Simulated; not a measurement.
Results of a calculation; reference values are marked as such.
Coulomb parameter of the 5f shell of the thorium ion Th+ in the model configuration [Rn] 5f0.5 6d1 7s1.5, as a second difference U = [E(n + 0.5) + E(n - 0.5) - 2 E(n)] / (0.5)^2 with all orbitals relaxed. "Bare": the charge of the atom changes with n. "Screened": the 7s shell takes up the change at fixed total charge, which measures U(5f,5f) + U(7s,7s) - 2 U(5f,7s). Code: a radial shooting solver on a logarithmic mesh with Libxc functionals. Model: scalar-relativistic Kohn-Sham, r2SCAN, spin-unpolarised, spherical densities, finite nucleus; meta-GGA in the generalised Kohn-Sham scheme; Fermi nuclear charge, rms radius 5.7848 fm.

\begin{tabular}{lrr}
case & configuration & E - E(n) (eV) \\ \hline
start & [Rn] 5f0.5 6d1 7s1.5 & 0.000 \\
bare +0.5 & [Rn] 5f1 6d1 7s1.5 & -3.063 \\
bare -0.5 & [Rn] 6d1 7s1.5 & 5.705 \\
screened +0.5 & [Rn] 5f1 6d1 7s1 & 0.729 \\
screened -0.5 & [Rn] 6d1 7s2 & -0.034 \\
\end{tabular}

U(bare) = 10.570 eV, U(screened by 7s) = 2.781 eV, against the Slater integral F0(5f,5f) = 15.421 eV with frozen orbitals.

Run times: 5 timed runs behind this needed 0.19 to 0.23 s of wall time each (median 0.21 s), on one thread (processor not recorded).
